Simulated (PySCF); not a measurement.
C3H6AlClO. Atoms are numbered in the order given.

```xyz
12

Al     0.0837    -0.2938     0.6300
C     -0.0439    -1.2785    -1.0453
C      0.0928    -0.1898    -2.0716
C      1.2433     0.2629    -2.5930
H     -0.9933    -1.8249    -1.1502
H      0.7921    -1.9949    -1.0926
H     -0.8402     0.3098    -2.3635
H      2.2069    -0.1899    -2.3356
H      1.2564     1.0937    -3.3026
Cl    -1.4855     0.9624     1.2874
O      1.5310    -0.3592     1.5172
H      1.7439     0.1709     2.2908
```
Charge 0, spin multiplicity 1.

Geometry optimised at B3LYP-D3(BJ)/def2-SVP. Other conformers were not sampled.

All values below come from PBE/def2-TZVP run with PySCF.

ESP charges are fitted to the potential on shells at 1.4 to 2.0 van der Waals radii. Atomic charges (e):

```json
[
 {"atom": "Al1", "Mulliken": "0.55", "ESP fit": "0.72", "Löwdin": "-0.30", "meta-Löwdin": "0.97", "IAO": "1.10"},
 {"atom": "C2", "Mulliken": "-0.33", "ESP fit": "-0.40", "Löwdin": "-0.35", "meta-Löwdin": "-0.50", "IAO": "-0.63"},
 {"atom": "C3", "Mulliken": "-0.13", "ESP fit": "0.04", "Löwdin": "-0.22", "meta-Löwdin": "-0.09", "IAO": "-0.13"},
 {"atom": "C4", "Mulliken": "-0.27", "ESP fit": "-0.54", "Löwdin": "-0.22", "meta-Löwdin": "-0.29", "IAO": "-0.35"},
 {"atom": "H5", "Mulliken": "0.13", "ESP fit": "0.10", "Löwdin": "0.16", "meta-Löwdin": "0.14", "IAO": "0.17"},
 {"atom": "H6", "Mulliken": "0.13", "ESP fit": "0.16", "Löwdin": "0.17", "meta-Löwdin": "0.14", "IAO": "0.17"},
 {"atom": "H7", "Mulliken": "0.12", "ESP fit": "0.10", "Löwdin": "0.15", "meta-Löwdin": "0.12", "IAO": "0.15"},
 {"atom": "H8", "Mulliken": "0.11", "ESP fit": "0.21", "Löwdin": "0.13", "meta-Löwdin": "0.12", "IAO": "0.15"},
 {"atom": "H9", "Mulliken": "0.12", "ESP fit": "0.19", "Löwdin": "0.13", "meta-Löwdin": "0.13", "IAO": "0.16"},
 {"atom": "Cl10", "Mulliken": "-0.26", "ESP fit": "-0.29", "Löwdin": "0.28", "meta-Löwdin": "-0.33", "IAO": "-0.36"},
 {"atom": "O11", "Mulliken": "-0.49", "ESP fit": "-0.69", "Löwdin": "-0.10", "meta-Löwdin": "-0.74", "IAO": "-0.79"},
 {"atom": "H12", "Mulliken": "0.31", "ESP fit": "0.39", "Löwdin": "0.18", "meta-Löwdin": "0.35", "IAO": "0.37"}
]
```
